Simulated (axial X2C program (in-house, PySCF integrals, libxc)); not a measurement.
**What spin–orbit coupling does to TsC⁺**

All values were computed with an in-house all-electron X2C program for linear molecules (integrals from PySCF). Spin-free means the one-electron spin-free X2C Hamiltonian; two-component (2c) means X2C with spin–orbit coupling and atomic mean-field two-electron Coulomb and Gaunt terms, so the difference of the two also holds small scalar two-electron terms. Basis: Ts dyall-cv3z [14s16p11d8f1g], C dyall-v3z [7s6p2d1f] (cores contracted in-house); Gaussian nuclei, density fitting, unrestricted open shells. Masses: Ts 294 u (mass number), C 12.000 u.

Spin-free state: M_S = 0, Λ = 0 (closed shell); fragments Ts+ + C.

| level | Re (Å) | ωe (cm⁻¹) | De (eV) | μ (D) |
| --- | --- | --- | --- | --- |
| PBE0 | 2.100 | 738.1 | 3.639 | -0.33 |
| TPSS | 2.131 | 694.4 | 4.101 | -0.29 |

Dipoles are positive if C is the positive end and refer to the centre of mass.

Two-component determinant lowest at the distance of the search:

Ω = 0 (closed shell); fragments Ts+ + C.

```csv
level,Re (Å),ωe (cm⁻¹),De (eV),μ (D)
PBE0,2.229,569.8,1.617,-1.33
TPSS,2.273,518.2,1.991,-1.02
```

Question: From the two tables, how do the constants change at the PBE0 level (2c against spin-free)?

Answer: At the PBE0 level Re rises by 0.129 Å and ωe decreases by 168.3 cm⁻¹; De is not compared, since the atomic limits differ or miss part of their spin–orbit lowering.

Occupations by symmetry block were frozen at the best pattern of an incomplete PBE0 search. The closed shell is kept restricted, so the energy runs too high when the bond is stretched far. De is counted from the lowest determinant-based energies of the atoms at the same level, without counterpoise correction. A 2c atom that is not at its ground J level misses part of its spin–orbit lowering, and De is too large by that part (0.04 eV or less for light atoms). This holds for PBE0, TPSS. Without a current term, density functionals place determinants with orbital angular momentum somewhat too high.

Time and hardware: 4 timed runs behind this (inputs of 2 atoms) needed 5.6 to 9.2 s of wall time each, on one thread of Arm Neoverse V1. The hosts were shared with other jobs.
